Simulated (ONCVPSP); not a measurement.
**Building the ONCV potential for Sr (Z = 38) (PBE, scalar-relativistic).**

The input file (ONCVPSP 4.0.1):

```
# ATOM AND REFERENCE CONFIGURATION
# atsym  z   nc   nv     iexc    psfile
  Sr 38.00    8    2        4      upf
#
#   n    l    f
    1    0    2.00
    2    0    2.00
    2    1    6.00
    3    0    2.00
    3    1    6.00
    3    2   10.00
    4    0    2.00
    4    1    6.00
    5    0    1.50
    5    1    0.50
#
# PSEUDOPOTENTIAL AND OPTIMIZATION
# lmax
    2
#
#   l,   rc,      ep,       ncon, nbas, qcut
    0    3.35    0.00    4    9    2.20
    1    4.00    0.00    4    7    2.00
    2    3.65    0.37    4    8    3.10
#
# LOCAL POTENTIAL
# lloc, lpopt,  rc(5),   dvloc0
    0    5    3.35    0.00
#
# VANDERBILT-KLEINMAN-BYLANDER PROJECTORs
# l, nproj, debl
    0    0    3.10
    1    1    3.20
    2    2    0.40
#
# MODEL CORE CHARGE
# icmod, fcfact, rcfact
    1    0.75    0.00
#
# LOG DERIVATIVE ANALYSIS
# epsh1, epsh2, depsh
   -2.00    5.00    0.02
#
# OUTPUT GRID
# rlmax, drl
    6.00    0.01
#
# TEST CONFIGURATIONS
# ncnf
    4
# nvcnf
#   n    l    f
    2
    5    0    2.00
    5    1    0.00
#
    2
    5    0    1.00
    5    1    0.00
#
    2
    5    0    1.50
    5    1    0.00
#
    3
    5    0    1.50
    5    1    0.00
    4    2    0.50
#
```

Command:

```bash
oncvpsp.x < Sr.dat > Sr.out
```

Resulting log (shortened: citation, most of the input echo, consistency checks and plot data are left out):

```
ONCVPSP  (Optimized Norm-Conservinng Vanderbilt PSeudopotential)
scalar-relativistic version 4.0.1

#   n    l    f        energy (Ha)
    1    0    2.00    -5.8571466E+02
    2    0    2.00    -7.9331434E+01
    2    1    6.00    -7.0491860E+01
    3    0    2.00    -1.2291542E+01
    3    1    6.00    -9.4388263E+00
    3    2   10.00    -4.7298184E+00
    4    0    2.00    -1.5279284E+00
    4    1    6.00    -8.6307610E-01
    5    0    1.50    -1.4220338E-01
    5    1    0.50    -5.7671398E-02

Reference configufation results
  iterations    21
  all-electron total energy (Ha)   -3.17945113D+03

Begin loop to  construct optimized pseudo wave functions
and semi-local pseudopoentials for all angular momenta

Calculating optimized projector #   1

 for l=   0

    Fraction of norm inside rc  0.285151
    Optimizing pswf for qcut=   2.20 a_B^-1,  ecut=   2.42 Ha
    Residual kinetic energy error=  3.78D-05 Ha

    Energy error per electron        Cutoff
         Ha          eV             Ha
         0.01000     0.27211        0.83
         0.00100     0.02721        1.56
         0.00010     0.00272        2.33
         0.00001     0.00027        3.98

Calculating optimized projector #   1

 for l=   1

    Fraction of norm inside rc  0.199488
    Optimizing pswf for qcut=   2.00 a_B^-1,  ecut=   2.01 Ha
    Residual kinetic energy error=  1.11D-05 Ha

    Energy error per electron        Cutoff
         Ha          eV             Ha
         0.01000     0.27211        0.26
         0.00100     0.02721        0.78
         0.00010     0.00272        1.49
         0.00001     0.00027        2.13

WARNING wellstate: localized bound state found for n= 4 l= 2
WARNING this state with energy -0.06385632
WARNING will be used for the first projector

   Wellstate for l =  2  n =  5
     eigenvalue =   0.3361
     asymptotic potential =   0.8361
     half-point radius =  5.8391

Calculating optimized projector #   1

 for l=   2

    Fraction of norm inside rc  0.649466
    Optimizing pswf for qcut=   3.11 a_B^-1,  ecut=   4.82 Ha
    Residual kinetic energy error=  4.48D-04 Ha

    Energy error per electron        Cutoff
         Ha          eV             Ha
         0.01000     0.27211        3.40
         0.00100     0.02721        4.45
         0.00010     0.00272       11.58
         0.00001     0.00027       17.78

Calculating optimized projector #   2

 for l=   2

    Fraction of norm inside rc  0.312359
    Optimizing pswf for qcut=   3.11 a_B^-1,  ecut=   4.82 Ha
    Residual kinetic energy error=  2.99D-03 Ha

    Energy error per electron        Cutoff
         Ha          eV             Ha
         0.01000     0.27211        4.15
         0.00100     0.02721        5.91
         0.00010     0.00272       15.58
         0.00001     0.00027       21.79

Construct Vanderbilt / Kleinmman-Bylander projectors

B matrix Hermiticity error, ll=   2
   1   2    1.5566E-05

  Orthonormal projector coefficients -2.6936E+00 -6.7976E-01

Model core correction analysis
  based on d2Exc/dn_idn_j

d2excae - all-electron derivatives

   -1.456548D-02   -5.286525D-03
   -6.871121D-03   -2.807080D-03

d2excps - pseudofunction derivatives with no core correction

   -2.023064D-02   -7.000271D-03
   -8.378501D-03   -3.042072D-03

rms 2nd derivative error    3.056074E-03

Polynomial model core charge

d2excps - pseudofunction derivatives with core correction

   -1.524625D-02   -5.644510D-03
   -7.229122D-03   -2.888774D-03

rms 2nd derivative error    4.261554E-04

Pseudoatom total energy   -0.579496

Diagnostic tests using Vanderbilt-Kleinman-Bylander pseudopotentials
  1 or more projectors used as specified by nproj input data

   l    rcore       rmatch      e in        delta e   norm test  slope test

   0   3.3541639   3.4560036  -0.1422034  -0.0000001   1.0000003   0.9999955

   1   4.0135041   4.1353627  -0.0576714   0.0000001   1.0000011   0.9999997

   2   3.6690531   3.7804535  -0.0638563   0.0000000   1.0000214   1.0000216
   2   3.6690531   3.7804535   0.3361437   0.0000011   1.0000519   1.0000519

 Testing for bound ghosts
   n   l    E NL Schr. Eq   E Basis Diag.   E Cutoff

   2   1       -0.057671       -0.054675      9.44

   3   2       -0.063856       -0.062864     25.56

 Testing for highly-localized positive-energy ghosts
       l    <radius>/rc     E Basis Diag.   E Cutoff

Test configuration 0

   n   l     f        eae           eps        diff
   1   0  2.0000 -585.71466288
   2   0  2.0000  -79.33143384
   2   1  6.0000  -70.49186047
   3   0  2.0000  -12.29154226
   3   1  6.0000   -9.43882631
   3   2 10.0000   -4.72981842
   4   0  2.0000   -1.52792835
   4   1  6.0000   -0.86307610
   5   0  1.5000   -0.14220338   -0.14220348   -1.06D-07
   5   1  0.5000   -0.05767140   -0.05767132    7.66D-08

    Total energies and differences
      AE_ref= -3.17945113D+03  AE_tst= -3.17945113D+03  dif=  0.00D+00
      PS_ref= -5.79496278D-01  PS_tst= -5.79496278D-01  dif=  1.11D-16
      PSP excitation error= -1.11D-16

Test configuration 1

   n   l     f        eae           eps        diff
   1   0  2.0000 -585.68928267
   2   0  2.0000  -79.30605834
   2   1  6.0000  -70.46650741
   3   0  2.0000  -12.26617313
   3   1  6.0000   -9.41346860
   3   2 10.0000   -4.70447241
   4   0  2.0000   -1.50306254
   4   1  6.0000   -0.83869822
   5   0  2.0000   -0.12958662   -0.12953901    4.76D-05

    Total energies and differences
      AE_ref= -3.17945113D+03  AE_tst= -3.17949285D+03  dif= -4.17D-02
      PS_ref= -5.79496278D-01  PS_tst= -6.21171685D-01  dif= -4.17D-02
      PSP excitation error= -4.28D-05

Test configuration 2

   n   l     f        eae           eps        diff
   1   0  2.0000 -585.92572356
   2   0  2.0000  -79.54203432
   2   1  6.0000  -70.70250960
   3   0  2.0000  -12.50169746
   3   1  6.0000   -9.64896397
   3   2 10.0000   -4.93992021
   4   0  2.0000   -1.73573789
   4   1  6.0000   -1.06992142
   5   0  1.0000   -0.30679261   -0.30679755   -4.94D-06

    Total energies and differences
      AE_ref= -3.17945113D+03  AE_tst= -3.17927657D+03  dif=  1.75D-01
      PS_ref= -5.79496278D-01  PS_tst= -4.04937612D-01  dif=  1.75D-01
      PSP excitation error=  4.38D-06

Test configuration 3

   n   l     f        eae           eps        diff
   1   0  2.0000 -585.80116947
   2   0  2.0000  -79.41776390
   2   1  6.0000  -70.57822329
   3   0  2.0000  -12.37770295
   3   1  6.0000   -9.52498716
   3   2 10.0000   -4.81597225
   4   0  2.0000   -1.61349421
   4   1  6.0000   -0.94857998
   5   0  1.5000   -0.21536477   -0.21528060    8.42D-05

    Total energies and differences
      AE_ref= -3.17945113D+03  AE_tst= -3.17940689D+03  dif=  4.42D-02
      PS_ref= -5.79496278D-01  PS_tst= -5.35238931D-01  dif=  4.43D-02
      PSP excitation error= -1.34D-05

Test configuration 4

   n   l     f        eae           eps        diff
   1   0  2.0000 -585.66945862
   2   0  2.0000  -79.28378153
   2   1  6.0000  -70.44442702
   3   0  2.0000  -12.24415948
   3   1  6.0000   -9.39142946
   3   2 10.0000   -4.68222763
   4   0  2.0000   -1.48138511
   4   1  6.0000   -0.81885305
   5   0  1.5000   -0.12383206   -0.12379116    4.09D-05
   4   2  0.5000   -0.03808887   -0.03812071   -3.18D-05

    Total energies and differences
      AE_ref= -3.17945113D+03  AE_tst= -3.17945074D+03  dif=  3.90D-04
      PS_ref= -5.79496278D-01  PS_tst= -5.79016468D-01  dif=  4.80D-04
      PSP excitation error= -8.95D-05
```

The run took about 2.8 s on one core of a shared server CPU.
